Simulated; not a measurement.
Consider the redistribution: `C=C(Cl)[SiH2][SiH3]` + `N=[C](F)[AlH2]` → `N=C(F)[SiH3]` + `C=C(Cl)[SiH2][AlH2]`.

Program: an electronic-structure code. Geometries: PBE0-D4/def2-TZVP. ΔE: electronic, gas phase. CBS: MP2 limit from def2 TZ/QZ plus the TZ coupled-cluster correction, frozen cores. Functionals use def2-TZVPP. B3LYP here is the variant with VWN-RPA as its local correlation; programs differ in this. Each species was taken in one conformer, which may not be the lowest. Close contacts that the SMILES don't draw, and that count in the energies: Al···Cl 2.59 Å in `C=C(Cl)[SiH2][AlH2]`.

`C=C(Cl)[SiH2][SiH3]`:

Z-matrix (Å, degrees):
```
Si
Si 1 2.341
C 1 1.873 2 110.0
H 1 1.489 2 110.9 3 -118.8
H 1 1.487 2 110.1 3 120.1
H 2 1.486 1 110.7 3 -64.3
H 2 1.488 1 109.5 3 175.7
H 2 1.487 1 109.7 3 56.4
Cl 3 1.743 1 114.2 2 61.0
C 3 1.326 1 125.8 2 -117.5
H 10 1.085 3 122.5 1 178.5
H 10 1.084 3 119.6 1 -1.6
```

`N=[C](F)[AlH2]`:

Z-matrix (Å, degrees):
```
C
F 1 1.354
Al 1 1.989 2 116.0
N 1 1.254 2 115.8 3 180.0
H 3 1.578 1 122.0 2 0.2
H 3 1.582 1 113.3 2 -179.8
H 4 1.018 1 110.4 2 180.0
```

`N=C(F)[SiH3]`:

Cartesian coordinates in Å:
```
N -0.950 0.468 -1.565
C -0.527 0.659 -0.407
F -0.865 1.822 0.186
Si 0.548 -0.426 0.724
H -0.641 -0.432 -1.921
H -0.206 -0.729 1.963
H 0.845 -1.668 -0.030
H 1.796 0.304 1.050
```

`C=C(Cl)[SiH2][AlH2]`:

Z-matrix (Å, degrees):
```
Si
Al 1 2.457
C 1 1.900 2 88.2
H 1 1.490 2 126.9 3 -110.7
H 1 1.492 2 116.3 3 107.3
Cl 2 2.589 1 71.9 3 -16.3
H 2 1.588 1 117.6 3 77.1
H 2 1.587 1 120.7 3 -110.8
C 3 1.321 1 135.4 2 -149.6
H 9 1.084 3 123.7 1 173.1
H 9 1.084 3 118.4 1 -6.6
```

CCSD(T)/CBS gives -0.5 kcal/mol.

Another level gave +0.9 kcal/mol. Which?
A. B3LYP/def2-TZVPP
B. HF/def2-TZVPP
C. r2SCAN/def2-TZVPP
D. ωB97X-V/def2-TZVPP

A. B3LYP 0.9, r2SCAN -1.6, ωB97X-V -0.4, HF/def2-TZVPP 2.7 kcal/mol.

Largest T1 diagnostic among the species: 0.014.

In def2-TZVPP, CCSD(T) changes the Hartree–Fock value by −3.1 kcal/mol (the triples alone add −0.7 kcal/mol) and MP2 changes it by −2.9 kcal/mol.

CCSD(T)/CBS has its own doubt, a few kJ/mol and more with outer-core shells, so smaller differences from it don't rank the levels.

Wall-clock times of runs on species here (7 to 12 atoms): PBE0-D4/def2-TZVPP single point (4 runs), 1.7 to 3.4 s each on 2 to 4 threads; wB97X-V/def2-TZVPP single point (4 runs), 3.9 to 8.5 s each on 2 to 4 threads; PBE0-D4/def2-TZVP relaxation (4 runs), 19 s to 1.8 min each on 2 to 4 threads; CCSD(T)/def2-TZVPP single point (4 runs), 38 s to 2.2 min each on 2 to 4 threads; PBE0-D4/def2-TZVP vibrational analysis (2 runs), 73 to 77 s each on 2 threads. They ran on AMD EPYC 9R45 or Arm Neoverse V2 (where recorded). Some hosts were shared, and the program was a development build.
